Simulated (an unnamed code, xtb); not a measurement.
**Relative energy of two structures of AlF2HIn**

We compare X, a doublet given by its coordinates, with Y, a doublet given by its coordinates. Both are isolated molecules in the gas phase, relaxed with B3LYP-D3(BJ)/def2-SVP.

X (Å):

```yaml
atoms:
  - { symbol: Al, position_ang: [-0.3849, -0.9462, -0.8041] }
  - { symbol: F, position_ang: [-1.4878, 0.4884, -0.8456] }
  - { symbol: F, position_ang: [0.8529, 0.1401, -0.0532] }
  - { symbol: In, position_ang: [-0.2628, 2.1305, 0.1876] }
  - { symbol: H, position_ang: [-0.9204, -1.9437, 0.3393] }
```

Close contacts (Å): Al1–F2 1.81, Al1–F3 1.81, Al1–In4 3.23, F2–In4 2.29, F3–In4 2.29, Al1–H5 1.61.

Y (Å):

```xyz
5

Al    0.8289    2.6263    2.2535
F     1.1735    3.2204    0.6607
F     2.1737    2.6617    3.2495
In    1.2226    0.7799   -0.0301
H    -0.5999    2.9367    2.8406
```

Close contacts (Å): Al1–F2 1.73, Al1–F3 1.67, Al1–In4 2.96, F2–In4 2.54, Al1–H5 1.58.

**Question.** Which of the two would you expect CCSD(T)/def2-SVP + ΔMP2/def2-TZVPP electronic energies to favour?

**Answer.** Not settled: CCSD(T)/def2-SVP + ΔMP2/def2-TZVPP gives E(Y) − E(X) = −0.256 eV, but this leans on the basis-set step: CCSD(T) alone gives −0.033 eV.

Level by level:

```json
{"level": "B3LYP-D3(BJ)/def2-SVP", "geometry": "B3LYP-D3(BJ)/def2-SVP", "E(Y) − E(X) (eV)": "−0.099", "departure from the last row (eV)": "+0.158", "job, with rough time for the two": "optimisation, 5.6 min"}
{"level": "HF/def2-SVP", "geometry": "B3LYP-D3(BJ)/def2-SVP", "E(Y) − E(X) (eV)": "+0.027", "departure from the last row (eV)": "+0.283", "job, with rough time for the two": "part of the CCSD(T) run"}
{"level": "MP2/def2-SVP", "geometry": "B3LYP-D3(BJ)/def2-SVP", "E(Y) − E(X) (eV)": "−0.002", "departure from the last row (eV)": "+0.254", "job, with rough time for the two": "part of the CCSD(T) run"}
{"level": "CCSD(T)/def2-SVP", "geometry": "B3LYP-D3(BJ)/def2-SVP", "E(Y) − E(X) (eV)": "−0.033", "departure from the last row (eV)": "+0.223", "job, with rough time for the two": "single point"}
{"level": "CCSD(T)/def2-SVP + ΔMP2/def2-TZVPP", "geometry": "B3LYP-D3(BJ)/def2-SVP", "E(Y) − E(X) (eV)": "−0.256", "departure from the last row (eV)": "", "job, with rough time for the two": "single point, 2 min"}
```

HF/def2-SVP puts the two in the other order. MP2/def2-SVP finds them nearly level. The largest departure from CCSD(T)/def2-SVP + ΔMP2/def2-TZVPP is that of HF/def2-SVP, 0.283 eV. Levels run at GFN2-xTB geometries aren't shown. The last row adds to CCSD(T) the change of the MP2 difference between the two basis sets, here −0.223 eV, a large step that makes the value less sure.

With harmonic frequencies from B3LYP-D3(BJ)/def2-SVP (ideal gas, rigid rotor, one conformer each, 400 K, 1 atm): on the last row, ΔE + ΔZPE = −0.240, ΔH = −0.235, ΔG = −0.281 eV.

Open shells are spin-unrestricted. The correlated steps freeze 11 core orbitals; the filled d shell of In is correlated, in a basis made for valence electrons. Atoms past krypton carry core potentials in the def2 sets and no spin–orbit term is included. Mirror images aren't counted in ΔG. Run with the unnamed code; the last row on 1 thread of Arm Neoverse N1 on a shared host.
